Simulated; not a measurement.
# Worked example: the step energy

An elementary step of CH$_{5}$FOSSi, singlet (CH₄OSSi ([OH][C]([SiH3])[S]) + HF → CH₄OSSi ([O][C]([SiH3])[SH]) + HF; H–O, H–F broken or loosened, H–F, S–H formed or tightened). “Start” and “end” are the PBE0-D4/def2-TZVP structures reached by relaxing down either side of its saddle point, with the molecules still in contact.

Basis: def2-TZVPP and def2-QZVPP; cores frozen in the correlated methods.

Energies in eV:

| quantity | end | start |
| --- | --- | --- |
| Hartree–Fock, triple zeta (X = 3) | -24535.15817 | -24535.02585 |
| Hartree–Fock, quadruple zeta (X = 4) | -24535.97325 | -24535.83506 |
| MP2 correlation, X = 3 | -26.32333 | -26.47155 |
| MP2 correlation, X = 4 | -28.50544 | -28.66492 |
| CCSD(T) correlation, X = 3 | -28.51858 | -28.63384 |

Task: Work out the step energy at the basis limit: extrapolate Hartree–Fock as E(X) = E∞ + A exp(−7.88 √X) and the MP2 correlation as E(X) = E∞ + B X^−2.97 (the exponents that Neese and Valeev fitted for def2-TZVPP and QZVPP), then add CCSD(T) − MP2 in triple zeta.

Result: Each step is linear, so take the differences first (end − start): Hartree–Fock -0.13232 (X = 3) and -0.13819 (X = 4); MP2 correlation 0.14822 and 0.15948; CCSD(T) correlation 0.11526.
Two points give E∞ = E(4) + w [E(4) − E(3)], with w = 1/(exp(7.88 (2 − √3)) − 1) = 0.1377 for Hartree–Fock and w = 1/((4/3)^2.97 − 1) = 0.7407 for the correlation.
Hartree–Fock: -0.13819 + 0.1377 × (-0.00587) = -0.1390 eV.
MP2 correlation: 0.15948 + 0.7407 × 0.01126 = 0.1678 eV.
CCSD(T) − MP2: 0.11526 − 0.14822 = -0.0330 eV.
Sum: -0.1390 + 0.1678 + (-0.0330) = -0.0042 eV, or -0.10 kcal/mol. Plain CCSD(T) in triple zeta gives -0.0171 eV, so the larger basis shifts the result by 0.0129 eV.

T1 diagnostic: at most 0.019.

Labels in which every atom is bracketed show which atoms are joined, not bond orders.

For scale, one of the runs: CCSD(T)/def2-TZVPP, 247 basis functions, launched by `dft run in.yaml --threads 4 --pin off --events-out ev --progress --plain --max-ram 9574MiB`. Hardware: 4 CPU threads of an Intel Xeon, shared host. Wall time 3.4 min; peak host memory 5.1 GiB.
